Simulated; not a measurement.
Isolated molecules relaxed with PBE0-D4/def2-TZVP; ΔE leaves out vibrations. CBS: MP2 limit from def2 TZ/QZ plus the TZ coupled-cluster correction, frozen cores. This one scheme is used for every species. DFT in def2-TZVPP. B3LYP here is the variant with VWN-RPA as its local correlation; programs differ in this. Each species was taken in one conformer, which may not be the lowest.

Consider the substitution at a C–Si bond: `F[SiH2]C[SiH2]F` + `NBO` → `NBOC[SiH2]F` + `F[SiH3]`.

`F[SiH2]C[SiH2]F`:

```xyz
11

F     2.307    1.767    0.252
Si    1.088    1.060   -0.509
C     0.215   -0.074    0.673
Si   -1.247   -1.005    0.011
F    -1.852   -1.923    1.176
H     1.655    0.308   -1.654
H     0.184    2.131   -0.993
H    -0.121    0.521    1.531
H     0.943   -0.804    1.046
H    -0.853   -1.902   -1.103
H    -2.319   -0.079   -0.429
```

`NBO`:

Z-matrix (Å, degrees):
```
N
B 1 1.397
H 1 1.003 2 122.7
H 1 1.006 2 122.6 3 -180.0
O 2 1.371 1 118.7 3 -180.0
H 2 1.202 1 119.9 3 -0.0
H 5 0.957 2 112.5 1 -180.0
```

`NBOC[SiH2]F`:

```xyz
13

N    -0.330   -2.099    1.113
B    -1.073   -1.460    0.114
O    -0.731   -0.240   -0.408
C     0.420    0.452    0.047
Si    0.489    2.037   -0.958
F     1.779    2.871   -0.494
H     0.505   -1.727    1.532
H    -0.603   -2.993    1.478
H    -2.058   -1.975   -0.328
H     0.354    0.675    1.120
H     1.331   -0.143   -0.107
H     0.630    1.733   -2.401
H    -0.712    2.867   -0.707
```

`F[SiH3]`:

Cartesian coordinates in Å:
```
F 0.998 -1.174 0.240
Si -0.026 0.030 -0.006
H 0.719 1.158 -0.614
H -0.599 0.429 1.301
H -1.092 -0.443 -0.920
```

```json
{"level": "r2SCAN-D4", "ΔE (eV)": "1.37"}
{"level": "ωB97X-V", "ΔE (eV)": "1.28"}
{"level": "ωB97M-V", "ΔE (eV)": "1.34"}
{"level": "B3LYP", "ΔE (eV)": "1.25"}
```

(1) What does CCSD(T)/CBS give? (An estimate is asked.)

Largest T1 diagnostic among the species: 0.012.

Results:

(1) The calculation gave: +1.35 eV. The listed levels differ from it by 0.02, -0.07, -0.01, -0.10 eV.

In def2-TZVPP, CCSD(T) changes the Hartree–Fock value by +0.10 eV (the triples alone add +0.00 eV) and MP2 changes it by +0.18 eV. From PBE to PBE0 (25 % exact exchange), in def2-TZVPP and without D4, ΔE moves by +0.04 eV.

CCSD(T)/CBS has its own doubt, a few kJ/mol and more with outer-core shells, so smaller differences from it don't rank the levels.

Wall times of runs on species here (5 to 13 atoms): PBE0-D4/def2-TZVPP single point (4 runs), 0.55 to 2.2 s each on 2 to 4 threads, plus one NVIDIA H100 GPU for one of the runs; wB97X-V/def2-TZVPP single point (4 runs), 2 to 5.5 s each on 2 to 4 threads, plus one NVIDIA H100 GPU for one of the runs; CCSD(T)/def2-TZVPP single point (4 runs), 1.4 s to 1.7 min each on 2 to 4 threads, plus one NVIDIA H100 GPU for one of the runs; PBE0-D4/def2-TZVP vibrational analysis (3 runs), 7.5 to 99 s each on 2 to 4 threads. They ran on AMD EPYC 7R13 or AMD EPYC 9B14 (where recorded). Some hosts and some GPUs were shared with other jobs. The program was a development build.
